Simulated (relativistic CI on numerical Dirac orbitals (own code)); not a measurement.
**Forbidden transitions in At⁶⁷⁺**

Calculated at this level of theory: Dirac-Coulomb-Breit CI, orbitals from a KLI potential per configuration, model QED (radiative potential, 1s self-energy scaled to tabulated hydrogen-like ionisation energies), unscaled Slater integrals (own radial code, finite nucleus).

CI space (outside the closed core [Ne]): 3s²3p⁶, 3s²3p⁵3d, 3s3p⁶3d, 3s²3p⁵4s, 3s²3p⁵4p, 3s²3p⁵4d, 3s²3p⁵4f, 3s3p⁶4s, 3p⁶3d4p, 3s3p⁶4p, 3s3p⁶4d, 3s3p⁶4f, 3s²3p⁵5s, 3s²3p⁵5p, 3s²3p⁵5d, 3s²3p⁵5f, 3s²3p⁵5g, 3s3p⁶5s, 3s3p⁶5p, 3s²3p⁵6s, 3s3p⁶5d, 3p⁶3d², 3p⁵3d³, 3p⁵3d²4s, 3p⁵3d²4p, 3p⁵3d²4d, 3p⁵3d²4f, 3p⁶3d4s, 3p⁵3d4s², 3p⁵3d4s4p, 3p⁵3d4s4d, 3p⁵3d4s4f, 3p⁶4s², 3p⁵4s²4p, 3p⁵4s²4d, 3p⁵4s²4f. Double excitations out of closed p, d and f shells are left out; levels of such configurations are missing from the list, as are those of other unlisted configurations, and high levels can miss mixing partners. These lack a partner that the ground configuration has and come out too high: 3s²3p⁵5s, 3s²3p⁵5p, 3s²3p⁵5d, 3s²3p⁵5f, 3s²3p⁵5g.

```csv
λ vac (nm),Lower,Upper,Type,A (s⁻¹),E lower (eV),E upper (eV)
0.34682,3s²3p⁵3d ³F°3 [4],3s²3p⁵4d ³F°4 [143],E2,2.35e+10,302.35,3877.27
0.34704,3s²3p⁵3d ³D°2 [5],3s²3p⁵4d ¹D°2 [144],E2,1.66e+10,307.79,3880.40
0.34735,3s²3p⁵3d ³D°2 [5],3s²3p⁵4d ³F°4 [143],E2,9.35e+09,307.79,3877.27
0.35194,3s²3p⁵3d ³F°3 [4],3s²3p⁵4d ³D°2 [134],E2,6.29e+10,302.35,3825.28
0.35240,3s²3p⁵3d ³F°3 [4],3s²3p⁵4d ³F°3 [133],E2,5.42e+10,302.35,3820.60
0.35295,3s²3p⁵3d ³D°2 [5],3s²3p⁵4d ³F°3 [133],E2,4.37e+10,307.79,3820.60
0.35372,3s²3p⁵3d ³D°2 [5],3s²3p⁵4d ³P°0 [131],E2,1.16e+11,307.79,3812.97
0.36020,3s²3p⁵3d ³F°4 [6],3s²3p⁵4d ³D°3 [146],E2,4.31e+10,442.94,3885.00
0.36094,3s²3p⁵3d ¹D°2 [7],3s²3p⁵4d ³D°3 [146],E2,4.16e+10,449.96,3885.00
0.36101,3s²3p⁵3d ³F°4 [6],3s²3p⁵4d ³F°4 [143],E2,8.66e+10,442.94,3877.27
0.36142,3s²3p⁵3d ¹D°2 [7],3s²3p⁵4d ¹D°2 [144],E2,1.38e+10,449.96,3880.40
0.36234,3s²3p⁵3d ³D°3 [8],3s²3p⁵4d ³D°3 [146],E2,3.14e+10,463.29,3885.00
0.36283,3s²3p⁵3d ³D°3 [8],3s²3p⁵4d ¹D°2 [144],E2,5.80e+10,463.29,3880.40
0.36317,3s²3p⁵3d ³D°3 [8],3s²3p⁵4d ³F°4 [143],E2,3.14e+10,463.29,3877.27
0.36665,3s²3p⁵3d ¹P°1 [9],3s²3p⁵4d ¹D°2 [144],E2,3.95e+10,498.88,3880.40
0.41082,3s²3p⁵3d ³P°1 [3],3s²3p⁵4s ³P°2 [96],E2,2.05e+10,299.13,3317.11
0.41126,3s²3p⁵3d ³F°3 [4],3s²3p⁵4s ³P°2 [96],E2,1.98e+10,302.35,3317.11
0.41200,3s²3p⁵3d ³D°2 [5],3s²3p⁵4s ³P°2 [96],E2,2.47e+10,307.79,3317.11
0.43137,3s²3p⁵3d ³F°4 [6],3s²3p⁵4s ³P°2 [96],E2,5.90e+10,442.94,3317.11
0.43445,3s²3p⁵3d ³D°3 [8],3s²3p⁵4s ³P°2 [96],E2,2.55e+10,463.29,3317.11
```

Terms are leading LS components. Brackets give the number of a level in order of energy, since labels repeat. The list gives strong lines, with weight on those to low levels, among the lowest 400 of 2067 levels, so that lines to higher ones, which can be the strongest, are missing. Levels whose partners in the same complex of configurations lie outside the list can be far off, and so can their lines. Rates are taken at the computed energies, electric ones in the length gauge.

At this charge energies of transitions that change n are usually good to better than 1 %, and those within a shell (Δn = 0) to a few per cent.

LS names give the leading component of a level, which can be under half, so a name can repeat, a term be missing and a line seem to break the LS rules.

Time and hardware: the calculation behind this needed 3.4 s (wall time) on one thread of Arm Neoverse V2. The host was shared with other jobs, which can slow a run.
